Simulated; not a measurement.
Values are calculated unless marked as measured or tabulated.
Species: Db10+. Configuration: [Rn] 5f9. Code: a radial shooting solver on a logarithmic mesh with Libxc functionals. Model: scalar-relativistic Kohn-Sham, SCAN, spin-polarised, spherical densities, finite nucleus; open shells are filled with parallel spins first (spin-orbit coupling, left out, can overturn this in heavy ions); meta-GGA in the generalised Kohn-Sham scheme; Fermi nuclear charge, rms radius 5.96 fm (estimated from 0.836 A^(1/3) + 0.57 fm).

Unscreened Slater integrals over Kohn-Sham orbitals (hartree). They are taken over the spin-up orbitals.

\begin{tabular}{lr}
integral & value \\ \hline
F0(6p,6p) & 0.73380 \\
F2(6p,6p) & 0.40809 \\
F0(6p,5f) & 0.84566 \\
F2(6p,5f) & 0.35874 \\
G2(6p,5f) & 0.17637 \\
G4(6p,5f) & 0.14221 \\
F0(6p,6s) & 0.78773 \\
G1(6p,6s) & 0.48940 \\
F0(5f,5f) & 1.1276 \\
F2(5f,5f) & 0.57992 \\
F4(5f,5f) & 0.38809 \\
F6(5f,5f) & 0.28888 \\
F0(5f,6s) & 0.95477 \\
G3(5f,6s) & 0.25365 \\
F0(6s,6s) & 0.86481 \\
\end{tabular}

Derived for the open shells (J is the average intra-shell exchange parameter used in DFT+U). 5f: F4/F2 = 0.669, F6/F2 = 0.498, J = (286 F2 + 195 F4 + 250 F6)/6435 = 0.04876 hartree.

Cost: the run behind this took 0.27 s on one thread (processor not recorded).
